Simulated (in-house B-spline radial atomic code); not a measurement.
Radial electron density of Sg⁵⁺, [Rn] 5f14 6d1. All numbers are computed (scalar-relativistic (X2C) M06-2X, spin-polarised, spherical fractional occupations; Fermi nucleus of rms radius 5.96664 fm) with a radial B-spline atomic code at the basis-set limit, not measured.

Caution: exact exchange at fractional occupations of open shells leaves self-interaction of up to several eV.

One-electron X2C: radii and densities carry no picture-change correction, so inner-shell <1/r> comes out high (for 1s by about 2 % at Z = 33, 5 % at 54, 10 % at 75, 30 % at 118) and <r> low.

Columns: r (bohr), 4πr²n(r) (electrons per bohr), bar.

```
0.000189    16.66 ###
0.000236    21.38 ####
0.000294    27.01 #####
0.000367    33.84 #######
0.000458       42 ########
0.000572    51.72 ##########
0.000714    63.13 #############
0.000892    76.41 ###############
 0.00111    91.21 ##################
 0.00139      108 ######################
 0.00173    125.3 #########################
 0.00217    143.4 #############################
  0.0027    159.5 ################################
 0.00338    172.9 ###################################
 0.00421    180.9 #####################################
 0.00526    181.9 #####################################
 0.00657    175.1 ###################################
  0.0082      162 #################################
  0.0102    147.4 ##############################
  0.0128    138.4 ############################
   0.016    143.9 #############################
  0.0199    165.8 ##################################
  0.0249      197 ########################################
   0.031    217.5 ############################################
  0.0387    211.7 ###########################################
  0.0484    184.9 #####################################
  0.0604    170.1 ##################################
  0.0754    189.4 ######################################
  0.0941    214.5 ###########################################
   0.117    197.2 ########################################
   0.147    151.9 ###############################
   0.183    145.6 #############################
   0.229    164.2 #################################
   0.285    138.7 ############################
   0.356    84.14 #################
   0.445    62.55 #############
   0.555    63.31 #############
   0.693    52.53 ###########
   0.865    35.64 #######
    1.08    22.91 #####
    1.35    13.15 ###
    1.68    5.831 #
     2.1    1.829 
    2.62   0.4267 
    3.28  0.06893 
    4.09 0.008875 
    5.11 0.0005451 
    6.37 1.62e-05
```

On this grid the curve has 5 maxima, near 0.00526, 0.031, 0.0941, 0.229, 0.555 bohr.

The 5f up radial function P(r) = rR(r), positive near the nucleus:

```csv
r (bohr),P
0.016,0.002058
0.0249,0.008979
0.0387,0.03532
0.0604,0.1202
0.0941,0.3211
0.147,0.5957
0.229,0.5689
0.356,-0.1528
0.555,-1.04
0.865,-1.096
1.35,-0.5603
2.1,-0.1434
3.28,-0.01307
```

Run time: the calculation behind this needed 3.4 s of wall time on one thread (processor not recorded).
